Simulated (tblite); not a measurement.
C4H12FNSi2.
Structure used (GFN2-xTB), in Å, numbered top down from 1:
```
atom  x, y, z in Å
C1     2.0298   -1.0869   -0.7256
N2     0.8887   -0.2739   -1.0833
C3     0.0770    0.2227    0.0207
C4     0.8675    1.0574    1.0325
C5    -1.0847    1.0696   -0.5878
Si6   -2.6211    0.0162   -0.1368
F7    -3.5866    0.8308    0.8901
Si8   -0.9430   -1.2514    0.8162
H9     1.6999   -1.8919   -0.0694
H10    2.8374   -0.5398   -0.2186
H11    2.4358   -1.5271   -1.6371
H12    1.2041    0.5070   -1.6552
H13    1.6266    0.4568    1.5305
H14    0.1974    1.4498    1.7944
H15    1.3599    1.8979    0.5389
H16   -1.1028    2.0736   -0.1634
H17   -0.9383    1.1893   -1.6609
H18   -3.5660   -0.2677   -1.2103
H19   -0.6532   -2.5733    0.2526
H20   -0.7333   -1.3483    2.2694
```

Calculated harmonic vibrations of the isolated species, GFN2-xTB (tblite), most abundant isotopes, no scaling. The method is semi-empirical: single wavenumbers can be off by several per cent or more. Modes of hydrogen on silicon can be 10 to 20 % off. One conformer, not necessarily the lowest. The optimisation stopped once no atom felt more than 0.01 eV/Å.

Lowest wavenumbers of the output (negative numbers stand for imaginary wavenumbers):
```
mode    cm-1
  1     -35.1
  2     115.5
  3     122.6
  4     156.5
  5     179.3
  6     217.9
  7     254.2
  8     286.4
  9     301.5
 10     354.3
```

Task: Is this structure a minimum?

Result: Not by this Hessian. 1 mode is imaginary beyond 20i (35i cm⁻¹), so at this level the point lies at or near a first-order saddle. The curvature is small, so loose convergence or finite differences may be the whole cause.

Task: Which atoms move in the imaginary mode?

Result: 35i: F7 (silicon-bound fluorine) 23 %, C5 (sp3 carbon bound to silicon) 14 %, C4 (methyl carbon) 11 %. These are shares of the mass-weighted motion.

Task: What is the remedy?

Result: Step along that mode in both directions, optimise again with tighter thresholds and repeat the frequencies. The zero-point energy of this point (95.6 kcal/mol) counts the 53 real modes alone, and thermal corrections from it aren't those of a minimum.

Hardware: one thread of an Arm Neoverse V1, no GPU, shared host with 64 logical CPUs at a one-minute load of 7.8. Cost: 0.88 s of wall time. This covers the Hessian and the dipole derivatives.
